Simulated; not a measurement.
```yaml
crystal:
  periodic: [false, false, false]
  atoms:
    - {symbol: C, position_ang: [2.044671, 0.729726, -1.279826]}
    - {symbol: C, position_ang: [1.175691, 0.221571, -0.170331]}
    - {symbol: C, position_ang: [1.729594, 0.618153, 1.202617]}
    - {symbol: B, position_ang: [-0.345178, 0.561710, -0.241177]}
    - {symbol: N, position_ang: [-0.704947, 1.863861, -0.559935]}
    - {symbol: C, position_ang: [-1.564070, -0.523496, 0.121214]}
    - {symbol: C, position_ang: [-1.648211, -1.442103, -1.004593]}
    - {symbol: C, position_ang: [-1.328053, -1.220148, 1.471852]}
    - {symbol: H, position_ang: [2.061932, 1.851561, -1.164610]}
    - {symbol: H, position_ang: [3.048592, 0.411213, -1.129734]}
    - {symbol: H, position_ang: [1.601098, 0.413898, -2.184477]}
    - {symbol: H, position_ang: [1.267345, -0.940120, -0.194532]}
    - {symbol: H, position_ang: [2.766373, 0.284467, 1.304679]}
    - {symbol: H, position_ang: [1.683395, 1.690610, 1.395605]}
    - {symbol: H, position_ang: [1.224588, 0.133594, 2.113226]}
    - {symbol: H, position_ang: [-1.696833, 2.166223, -0.570936]}
    - {symbol: H, position_ang: [-0.135632, 2.578875, -0.850647]}
    - {symbol: H, position_ang: [-2.494307, 0.058364, 0.215573]}
    - {symbol: H, position_ang: [-1.832149, -1.005196, -1.960944]}
    - {symbol: H, position_ang: [-0.711494, -2.003003, -1.150016]}
    - {symbol: H, position_ang: [-2.427624, -2.205541, -0.837977]}
    - {symbol: H, position_ang: [-0.404797, -1.800833, 1.394473]}
    - {symbol: H, position_ang: [-1.265408, -0.543574, 2.292352]}
    - {symbol: H, position_ang: [-2.112009, -1.949887, 1.627722]}
basis:
  gaussian: {orbitals: x2c-TZVPPall}
hamiltonian: {xc: {name: HF}}
correlation: {method: mp2, frozen_orbitals: {C: 0}}
accuracy: high
output: {forces: true}
```

```sh
$ dft run in.yaml --threads 4 --pin off --events-out ev --progress --plain --max-ram 66560MiB --backend cuda --devices 0, --max-vram 37GiB
```

Shortened log:

```
Functional definition: HF
Error: "frozen_orbitals" has no count for B
```

Problem. What is wrong with this run?

Solution. Frozen orbitals are typed for one element alone, and the program wants a count for each. The program refused the input.
